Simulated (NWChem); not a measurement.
Species: AlNH6O3; SMILES of its parts N.[OH][Al]([OH])[OH]

```xyz
11

Al     0.0001     0.0132    -0.1699
O      1.6943     0.3251    -0.4220
H      1.9196     1.0942    -0.9594
O     -1.0955     1.3531    -0.3568
H     -1.8298     1.2323    -0.9710
O     -0.5927    -1.5690    -0.5889
H     -0.0737    -2.0730    -1.2273
N     -0.0113    -0.1497     1.8580
H     -0.3943    -1.0542     2.1327
H     -0.5840     0.5905     2.2632
H      0.9397    -0.0686     2.2175
```
Atoms are numbered in this order, from 1.

Program: NWChem. Coordinates come from a B3LYP/6-31G* (spherical d) optimisation. Atomic charges in e: unrestrained fits to the electrostatic potential beside Mulliken populations; buried atoms are poorly determined by the fit.

Question: Estimate the computed values for B3LYP/def2-SVP. Quantities: ESP Al1; Mulliken Al1; ESP O2; Mulliken O2; ESP O4; Mulliken O4; ESP O6; Mulliken O6; ESP N8; Mulliken N8; relative RMS misfit of the potential (%).

Answer: 
| Property | Value |
|---|---|
| ESP Al1 | 1.07 |
| Mulliken Al1 | 0.70 |
| ESP O2 | -0.85 |
| Mulliken O2 | -0.50 |
| ESP O4 | -0.85 |
| Mulliken O4 | -0.50 |
| ESP O6 | -0.85 |
| Mulliken O6 | -0.50 |
| ESP N8 | -0.28 |
| Mulliken N8 | -0.20 |
| relative RMS misfit of the potential (%) | 12 |
